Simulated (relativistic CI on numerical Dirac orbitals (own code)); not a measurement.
## One change at a time: No²⁴⁺

Base calculation: Dirac-Coulomb-Breit CI, orbitals from a KLI potential per configuration, QED by a radiative potential, unscaled Slater integrals.

Configurations in the expansion (outside the closed core [Kr] 4d10 4f14): 5s2.5p6.5d10, 5s2.5p6.5d9.5f, 5s2.5p6.5d9.6s, 5s2.5p6.5d9.5g, 5s2.5p5.5d10.5f, 5s2.5p6.5d9.6p, 5s2.5p5.5d10.5g, 5s2.5p6.5d9.6d, 5s.5p6.5d10.5f. Double excitations out of closed p, d and f shells are left out; levels of such configurations are missing from the list, as are those of other unlisted configurations, and high levels can miss mixing partners.

Variants: (1) P86 correlation estimate; (2) QED terms removed; (3) only the first 3 configurations. Shifts of the energy above 5s2.5p6.5d10 1S_0, in cm⁻¹, for the lowest level and the first level of each name with at least 55 % of one term (blank where a level changes its place among those of its configuration and J or its character, or is not in the variant):

```tsv
Level	Base	Δ(1)	Δ(2)	Δ(3)
5s2.5p6.5d10 1S_0	0	0	0	0
5s2.5p6.5d9.5f 3P°_0	1214069	+1844	+238	-9
5s2.5p6.5d9.5f 3P°_1	1229181	+1845	+221	+40
5s2.5p6.5d9.6s 3D_3	1236622	+8826	-3944	+266
5s2.5p6.5d9.6s 1D_2	1246169	+8825	-3944	+478
5s2.5p6.5d9.5f 3H°_5	1252456	+1847	+237	+1617
5s2.5p6.5d9.5f 3F°_3	1269677	+1851	+228	+740
5s2.5p6.5d9.5f 3H°_6	1274546	+1847	+115	+2065
5s2.5p6.5d9.5f 3F°_4	1301756	+1845	+115	+760
5s2.5p6.5d9.5f 3G°_5	1311834	+1845	+114	+529
5s2.5p6.5d9.5f 3D°_1	1344232	+1849	+50	+171
5s2.5p6.5d9.6s 3D_1	1394127	+8826	-4260	+328
5s2.5p6.5d9.6s 3D_2	1400583	+8825	-4259	+366
5s2.5p6.5d9.5f 3H°_4	1404065	+1846	-74	+1262
5s2.5p6.5d9.5f 3G°_3	1442538	+1848	-88	+366
5s2.5p6.5d9.5f 1P°_1	1658163	+3772	-265	+16393
5s2.5p6.5d9.6p 3F°_2	1701481	+11484	-1187	
5s2.5p6.5d9.6p 3F°_4	1888797	+11493	-882	
5s2.5p6.5d9.6p 1P°_1	1897782	+11487	-884	
5s2.5p6.5d9.6p 3D°_3	1906662	+11493	-882	
5s2.5p6.5d9.6p 3P°_0	2034900	+11493	-1199	
5s2.5p6.5d9.6d 1P_1	2405009	+13595	-229
```

At this charge energies of transitions that change n are usually good to better than 1 %, and those within a shell (Δn = 0) to a few per cent.

Ionisation energy from the two ground configurations alone: base 701.33 eV; P86 correlation estimate 703.376 eV. The NIST ASD value (theoretical) is 701 eV.

LS names give the leading component of a level, which can be under half, so a name can repeat, a term be missing and a line seem to break the LS rules.

Timing: 4 timed runs behind this needed 0.42 to 1.5 s of wall time each, on one thread of Arm Neoverse N1. The hosts were shared, so the times are rough.
